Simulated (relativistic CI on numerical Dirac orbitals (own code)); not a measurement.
# Hyperfine structure of Pa XLIV, mass number 231

Method of calculation: Dirac-Coulomb-Breit CI, separate exchange-only KLI orbitals for each configuration, model QED, unscaled Slater integrals (own radial code, finite nucleus).

Configuration list (outside the closed core [Ar] 3d10): 4s²4p⁶4d¹⁰4f², 4s²4p⁶4d⁹4f³, 4s²4p⁶4d¹⁰4f5s, 4s²4p⁵4d¹⁰4f³, 4s²4p⁶4d¹⁰4f5p, 4s²4p⁶4d¹⁰5s², 4s4p⁶4d¹⁰4f³, 4s²4p⁶4d¹⁰5s5p, 4s²4p⁶4d¹⁰4f5d, 4s²4p⁶4d⁹4f²5s, 4s²4p⁶4d¹⁰5p², 4s²4p⁶4d¹⁰5s5d, 4s²4p⁶4d⁹4f5s², 4s²4p⁶4d¹⁰4f5f, 4s²4p⁶4d⁹4f²5p, 4p⁶4d¹⁰4f⁴. Levels of other configurations are missing.

Nuclear spin I = 3/2, μ = 1.99 μN, Q = -1.72 b (tables of Stone and Pyykkö). The electronic factors are computed for point nuclear moments, without core polarisation or the Bohr-Weisskopf and QED corrections.

```
            Level   E (eV)  A (MHz)  B (MHz)
4s²4p⁶4d¹⁰4f² ³H4   0.0000    15850   -18600
4s²4p⁶4d¹⁰4f² ³F2   4.3510    16070     9990
4s²4p⁶4d¹⁰4f² ³H5  13.2773    11270   -21900
4s²4p⁶4d¹⁰4f² ³F3  15.8993     9983     6620
4s²4p⁶4d¹⁰4f² ³H6  20.6485    10700   -35700
4s²4p⁶4d¹⁰4f² ³P1  25.2724   -813.9    -7260
4s²4p⁶4d¹⁰4f² ³F4  29.9987     8451     2380
4s²4p⁶4d¹⁰4f² ¹I6  30.5469     9240   -37100
```

Levels with J = 0, under 50 % of one LS term, or S terms without an open s electron are left out. Small factors come from cancelling terms and can be off by tens of per cent or more.

At this charge energies of transitions that change n are usually good to better than 1 %, and those within a shell (Δn = 0) to a few per cent.

Give the hyperfine levels of 4s²4p⁶4d¹⁰4f² ³H4 relative to its centre of gravity.

With K = F(F + 1) − I(I + 1) − J(J + 1), E = AK/2 + B[¾K(K + 1) − I(I + 1)J(J + 1)]/[2I(2I − 1)J(2J − 1)]: F = 5/2: -128000, F = 7/2: -59770, F = 9/2: 16050, F = 11/2: 90490 MHz.

LS names give the leading component of a level, which can be under half, so a name can repeat, a term be missing and a line seem to break the LS rules.

The run behind this took 1.8 s (wall time) on one thread (processor not recorded).
